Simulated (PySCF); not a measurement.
PySCF input (CCSD(T)/cc-pVDZ):

```python
from pyscf import gto, scf, mp, cc as ccmod

mol = gto.M(
    atom='''
    P     1.23783151   -0.01437663   -0.01218428
    P    -1.23783151    0.01437663    0.01218428
    O     0.01288731    1.10581896    0.00446246
    O    -0.01288731   -1.10581896   -0.00446246
    ''',
    basis='cc-pvdz',
    charge=0,
    spin=0,
    verbose=4,
)

mf = scf.RHF(mol)
mf.conv_tol = 1e-10
mf.max_cycle = 100
mf.kernel()
mp2 = mp.MP2(mf, frozen=12).run()
cc = ccmod.CCSD(mf, frozen=12)
cc.max_cycle = 100
cc.kernel()
et = cc.ccsd_t()
print(f'E(CCSD(T)) = {cc.e_tot + et:.9f}')
```

Output:

```
PySCF version 2.14.0

[INPUT] verbose = 4
[INPUT] num. atoms = 4
[INPUT] num. electrons = 46
[INPUT] charge = 0
[INPUT] spin (= nelec alpha-beta = 2S) = 0
[INPUT] symmetry False subgroup None
[INPUT] Mole.unit = angstrom
[INPUT] Symbol           X                Y                Z      unit          X                Y                Z       unit  Magmom
[INPUT]  1 P      1.237831510000  -0.014376630000  -0.012184280000 AA    2.339162542257  -0.027167893294  -0.023024952225 Bohr   0.0
[INPUT]  2 P     -1.237831510000   0.014376630000   0.012184280000 AA   -2.339162542257   0.027167893294   0.023024952225 Bohr   0.0
[INPUT]  3 O      0.012887310000   1.105818960000   0.004462460000 AA    0.024353486382   2.089694977751   0.008432827242 Bohr   0.0
[INPUT]  4 O     -0.012887310000  -1.105818960000  -0.004462460000 AA   -0.024353486382  -2.089694977751  -0.008432827242 Bohr   0.0

nuclear repulsion = 216.415636145445
number of shells = 20
number of NR pGTOs = 134
number of NR cGTOs = 64
basis = cc-pvdz
ecp = {}

******** <class 'pyscf.scf.hf.RHF'> ********
method = RHF
initial guess = minao
damping factor = 0
level_shift factor = 0
DIIS = <class 'pyscf.scf.diis.CDIIS'>
diis_start_cycle = 1
diis_space = 8
diis_damp = 0
SCF conv_tol = 1e-10
SCF conv_tol_grad = None
SCF max_cycles = 100
direct_scf = True
direct_scf_tol = 1e-13
Set gradient conv threshold to 1e-05
Initial guess from minao.
init E= -831.936755205246
  HOMO = -0.132607456432284  LUMO = -0.0705413815422937  gap/eV = 1.68890
cycle= 1 E= -831.08760594964  delta_E= 0.849  |g|= 0.52  |ddm|= 2.35
  HOMO = -0.290775935577706  LUMO = -0.00199508418766792  gap/eV = 7.85813
cycle= 2 E= -831.135050898973  delta_E= -0.0474  |g|= 0.295  |ddm|= 0.564
  HOMO = -0.271065985019395  LUMO = -0.000204804272704973  gap/eV = 7.37051
cycle= 3 E= -831.151408748351  delta_E= -0.0164  |g|= 0.0527  |ddm|= 0.19
  HOMO = -0.264375777932625  LUMO = 0.0095818880351497  gap/eV = 7.45477
cycle= 4 E= -831.152174233835  delta_E= -0.000765  |g|= 0.0114  |ddm|= 0.0504
  HOMO = -0.266024075960356  LUMO = 0.00820600804133154  gap/eV = 7.46218
cycle= 5 E= -831.152227734514  delta_E= -5.35e-05  |g|= 0.0016  |ddm|= 0.0152
  HOMO = -0.266163905608594  LUMO = 0.00812638275090727  gap/eV = 7.46382
cycle= 6 E= -831.152229327469  delta_E= -1.59e-06  |g|= 0.000267  |ddm|= 0.0033
  HOMO = -0.266139835621312  LUMO = 0.00816485852013926  gap/eV = 7.46421
cycle= 7 E= -831.152229366132  delta_E= -3.87e-08  |g|= 4.09e-05  |ddm|= 0.000521
  HOMO = -0.266143400917693  LUMO = 0.00816176828067805  gap/eV = 7.46422
cycle= 8 E= -831.152229367021  delta_E= -8.89e-10  |g|= 7.86e-06  |ddm|= 7.48e-05
  HOMO = -0.26614340946242  LUMO = 0.00816175080146442  gap/eV = 7.46422
cycle= 9 E= -831.152229367048  delta_E= -2.66e-11  |g|= 1.11e-06  |ddm|= 1.33e-05
  HOMO = -0.266143348836978  LUMO = 0.00816173231227824  gap/eV = 7.46422
Extra cycle  E= -831.152229367049  delta_E= -1.36e-12  |g|= 5.02e-07  |ddm|= 1.24e-06
converged SCF energy = -831.152229367049

******** <class 'pyscf.mp.mp2.RMP2'> ********
nocc = 11, nmo = 52
frozen orbitals 12
E(RMP2) = -831.769232312213  E_corr = -0.617002945164074
E(SCS-RMP2) = -831.746381439833  E_corr = -0.594152072783814
E_corr(same-spin) = -0.168751686245856
E_corr(oppo-spin) = -0.448251258918219

******** <class 'pyscf.cc.ccsd.CCSD'> ********
CC2 = 0
CCSD nocc = 11, nmo = 52
frozen orbitals 12
max_cycle = 100
direct = 0
conv_tol = 1e-07
conv_tol_normt = 1e-05
diis_space = 6
diis_start_cycle = 0
diis_start_energy_diff = 1e+09
Init t2, MP2 energy = -831.769232317665  E_corr(MP2) -0.61700295061565
Init E_corr(CCSD) = -0.617002950615765
cycle = 1  E_corr(CCSD) = -0.595764961098047  dE = 0.0212379895  norm(t1,t2) = 0.0861777
cycle = 2  E_corr(CCSD) = -0.622199833381911  dE = -0.0264348723  norm(t1,t2) = 0.0383617
cycle = 3  E_corr(CCSD) = -0.61990944312394  dE = 0.00229039026  norm(t1,t2) = 0.0161531
cycle = 4  E_corr(CCSD) = -0.62282794592165  dE = -0.0029185028  norm(t1,t2) = 0.00703774
cycle = 5  E_corr(CCSD) = -0.623222091688876  dE = -0.000394145767  norm(t1,t2) = 0.00162276
cycle = 6  E_corr(CCSD) = -0.623045995636324  dE = 0.000176096053  norm(t1,t2) = 0.000616287
cycle = 7  E_corr(CCSD) = -0.623030119312343  dE = 1.5876324e-05  norm(t1,t2) = 0.000178248
cycle = 8  E_corr(CCSD) = -0.623047455976424  dE = -1.73366641e-05  norm(t1,t2) = 6.34968e-05
cycle = 9  E_corr(CCSD) = -0.623044019680388  dE = 3.43629604e-06  norm(t1,t2) = 2.30341e-05
cycle = 10  E_corr(CCSD) = -0.623044007818803  dE = 1.18615848e-08  norm(t1,t2) = 6.44206e-06
CCSD converged
E(CCSD) = -831.7752733748679  E_corr = -0.6230440078188031
CCSD(T) correction = -0.0283738628375691
E(CCSD(T)) = -831.803647238
```
